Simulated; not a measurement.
The input (input.yaml):

```yaml
crystal:
  lattice:
    - [0.0, 5.43, 5.43]
    - [5.43, 0.0, 5.43]
    - [5.43, 5.43, 0.0]
  atoms:
    - { symbol: Si, position: [0.0, 0.0, 0.0] }
    - { symbol: Si, position: [0.125, 0.125, 0.125] }
    - { symbol: Si, position: [0.0, 0.0, 0.5] }
    - { symbol: Si, position: [0.125, 0.125, 0.625] }
    - { symbol: Si, position: [0.0, 0.5, 0.0] }
    - { symbol: Si, position: [0.125, 0.625, 0.125] }
    - { symbol: Si, position: [0.0, 0.5, 0.5] }
    - { symbol: Si, position: [0.125, 0.625, 0.625] }
    - { symbol: Si, position: [0.5, 0.0, 0.0] }
    - { symbol: Si, position: [0.625, 0.125, 0.125] }
    - { symbol: Si, position: [0.5, 0.0, 0.5] }
    - { symbol: Si, position: [0.625, 0.125, 0.625] }
    - { symbol: Si, position: [0.5, 0.5, 0.0] }
    - { symbol: Si, position: [0.625, 0.625, 0.125] }
    - { symbol: Si, position: [0.5, 0.5, 0.5] }
    - { symbol: Si, position: [0.625, 0.625, 0.625] }
    - { symbol: Ga, position: [0.2441847, 0.2609549, 0.7592462], spin: 1.0 }
magnetization:
  spin_polarized: true
basis:
  ecutwfc: 420.0
kpoints:
  mp_grid: { grid: [2, 2, 2] }
hamiltonian:
  xc: pbesol
  pseudopotentials: { kind: paw, paw: { folder: soft_1 } }
scf:
  occupations: { method: fermi_dirac, width: 0.05 }
  lower_state_search: "off"
relax:
  f_tol: 0.08
  max_steps: 25
  adjacent_minimum: "off"
```

Launched with:

```bash
$ dft run input.yaml --threads 2 --pin off --max-ram 5120MiB --backend cpu --events-out ev --progress --plain --runs-dir out
```

Hardware: 2 threads of Intel(R) Xeon(R) Platinum 8488C (Sapphire Rapids), on a shared host.

Question: Roughly how long does this run take, and how much memory?

Answer: 29 s, with a peak of 0.78 GiB, for 4 ionic steps.
